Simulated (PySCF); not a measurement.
Ga(F)2(OH)(SH2) (F2GaH3OS), SMILES S.[OH][Ga]([F])[F] (of its parts, which are bonded in the computed structure), neutral, multiplicity 1. Atoms are numbered in the order given.

```xyz
8

Ga     0.4257     0.1833    -0.2072
F      0.9970     1.5404     0.7435
F      1.1991    -1.3662     0.1028
O     -0.2641     0.4607    -1.8283
H     -0.1675     1.3702    -2.1288
S     -1.7062    -0.6031     0.9289
H     -2.2398    -0.8235    -0.2954
H     -1.1441    -1.8329     0.9958
```
Charge 0, spin multiplicity 1.

Geometry: PBE0-D3(BJ)/def2-SVP. The values are those of a single conformer.

Method: TDA-PBE/def2-SVPD in PySCF.

Vertical excitations. 

Q: Estimate the UV-visible absorptions. (An estimate is asked for; the answer gives what the named calculation found.)

A: 
```json
[
 {"state": "S1", "energy (eV)": "5.61", "λ (nm)": "221", "f": "0.009", "main pairs": "HOMO→LUMO+1 66 %, HOMO→LUMO 34 %"},
 {"state": "S2", "energy (eV)": "5.67", "λ (nm)": "219", "f": "0.045", "main pairs": "HOMO→LUMO 63 %, HOMO→LUMO+1 34 %"},
 {"state": "S3", "energy (eV)": "6.18", "λ (nm)": "201", "f": "0.006", "main pairs": "HOMO→LUMO+2 96 %"},
 {"state": "S4", "energy (eV)": "6.30", "λ (nm)": "197", "f": "0.008", "main pairs": "HOMO−1→LUMO+1 63 %, HOMO−1→LUMO 36 %"},
 {"state": "S5", "energy (eV)": "6.43", "λ (nm)": "193", "f": "0.044", "main pairs": "HOMO−1→LUMO 52 %, HOMO−1→LUMO+1 34 %, HOMO−1→LUMO+2 10 %"},
 {"state": "S6", "energy (eV)": "6.65", "λ (nm)": "186", "f": "0.023", "main pairs": "HOMO−2→LUMO+1 62 %, HOMO−2→LUMO 36 %"},
 {"state": "S7", "energy (eV)": "6.72", "λ (nm)": "185", "f": "0.079", "main pairs": "HOMO−2→LUMO 54 %, HOMO−2→LUMO+1 36 %"},
 {"state": "S8", "energy (eV)": "6.86", "λ (nm)": "181", "f": "0.013", "main pairs": "HOMO−3→LUMO 92 %"},
 {"state": "S9", "energy (eV)": "6.88", "λ (nm)": "180", "f": "0.000", "main pairs": "HOMO−3→LUMO+1 97 %"},
 {"state": "S10", "energy (eV)": "6.95", "λ (nm)": "178", "f": "0.010", "main pairs": "HOMO−4→LUMO 91 %"},
 {"state": "T1", "energy (eV)": "5.34", "λ (nm)": "232", "f": "0", "main pairs": "HOMO→LUMO 97 %"},
 {"state": "T2", "energy (eV)": "5.55", "λ (nm)": "223", "f": "0", "main pairs": "HOMO→LUMO+1 97 %"},
 {"state": "T3", "energy (eV)": "5.98", "λ (nm)": "207", "f": "0", "main pairs": "HOMO→LUMO+2 96 %"},
 {"state": "T4", "energy (eV)": "6.00", "λ (nm)": "207", "f": "0", "main pairs": "HOMO−1→LUMO 94 %"}
]
```
Triplets are in the Tamm–Dancoff approximation.
